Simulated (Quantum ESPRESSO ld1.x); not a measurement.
Values are calculated unless marked as measured or tabulated.
Species: Th2+. Configuration: [Hg] 5f1 6p4 6d1 6f2 (not the ground configuration). Code: ld1.x of Quantum ESPRESSO 7.5. Model: scalar-relativistic Kohn-Sham, LDA (Slater exchange, VWN5 correlation), spin-polarised, spherical densities, point nucleus; open shells are filled with parallel spins first.

Normalised radial functions P(r) = r R(r), r in bohr:

```
   r/bohr * 6p up (the largest magnitude, 0.892, reaches the edge; | marks zero)
 0.002411                             *
 0.002852                             *
 0.003347                             *
 0.003927                             |*
 0.004646                             |*
 0.005452                             |*
 0.006398                             |*
 0.007568                             |*
 0.008881                             | *
  0.01051                             | *
  0.01233                             |  *
  0.01447                             |  *
  0.01711                             |   *
  0.02008                             |   *
  0.02357                             |    *
  0.02788                             |    *
  0.03272                             |    *
   0.0384                             |   *
  0.04542                             |  *
   0.0533                             | *
  0.06305                             *
  0.07399                          *  |
  0.08683                        *    |
   0.1027                      *      |
   0.1205                      *      |
   0.1414                        *    |
   0.1673                            *|
   0.1964                             |  *
   0.2323                             |       *
   0.2726                             |         *
   0.3199                             |       *
   0.3784                             |  *
   0.4441                         *   |
   0.5211                  *          |
   0.6164              *              |
   0.7234                *            |
   0.8489                        *    |
    1.004                             |     *
    1.178                             |               *
    1.394                             |                       *
    1.636                             |                          *
     1.92                             |                        *
    2.271                             |                   *
    2.665                             |             *
    3.127                             |       *
    3.699                             |   *
    4.341                             |*
    5.095                             *
    6.027                             *
    7.072                             *
    8.366                             *
    9.818                             *
    11.52                             *
    13.63                             *
    15.99                             *
```

6p up: eigenvalue -45.361 eV, 4 radial nodes at r = 0.0613, 0.174, 0.404, 0.925 bohr, <r> = 1.82 bohr, 90 % of the charge inside 2.58 bohr.

Run time: the run behind this took 1.4 s (wall time) on one thread (processor not recorded).
